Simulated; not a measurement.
Th II, 89 electrons, occupied as [Rn] 6d1 7s2 (the NIST ground configuration). Calculated with a radial shooting solver on a logarithmic mesh with Libxc functionals: scalar-relativistic Kohn-Sham, PBE, spin-polarised, spherical densities, finite nucleus; open shells are filled with parallel spins first (spin-orbit coupling, left out, can overturn this in heavy ions); Fermi nuclear charge, rms radius 5.7848 fm.

Local quantities along the radius. ELF = 1/(1 + alpha^2) is the electron localisation function; alpha = (tau - tau_W)/tau_unif compares the Pauli kinetic energy density with that of the uniform gas (summed over spins). tau is taken from the large components.

```
   r/bohr * ELF (the largest magnitude, 1, reaches the edge; | marks zero)
0.0009116 |                                                      *
 0.001255 |                                                      *
 0.001743 |                                                      *
   0.0024 |                                                      *
 0.003332 |                                                      *
 0.004588 |                                                      *
 0.006369 |                                                     *
 0.008771 |                                                  *
  0.01218 |                                       *
  0.01677 |                     *
  0.02328 |                   *
  0.03206 |                                  *
   0.0445 |                                        *
  0.06128 |                           *
  0.08507 |                    *
   0.1172 |                                    *
   0.1626 |                              *
    0.224 |                 *
   0.3109 |                                      *
   0.4282 |                             *
   0.5944 |                   *
   0.8185 |                                   *
    1.136 |                    *
    1.565 |                            *
    2.172 |                           *
    2.991 |              *
    4.153 |                              *
    5.719 |                               *
    7.939 |     *
    10.93 *
```

On this mesh the ELF has minima near r = 0.020, 0.072, 0.22, 0.51, 1.3, 3.0 bohr, which separate the shells, and maxima near 0.044 (0.74), 0.14 (0.70), 0.31 (0.70), 0.82 (0.65), 1.9 (0.62), 4.9 (0.64).

Self-consistent cycle (total energy in hartree, residual of the potential): 1: -26427.85518, 1e+01; 2: -26433.00952, 7e+00; 3: -26433.49559, 1e+00; 4: -26433.22773, 9e-02; 5: -26433.23883, 8e-02; 6: -26433.24041, 4e-02; 7: -26433.24121, 3e-03; 8: -26433.24123, 5e-05; 9: -26433.24123, 1e-05; 10: -26433.24123, 1e-05; 11: -26433.24123, 2e-06; 12: -26433.24123, 7e-08; 13: -26433.24123, 2e-08; 14: -26433.24123, 1e-08.

The calculation behind this took 0.45 s of wall time on one thread (processor not recorded).
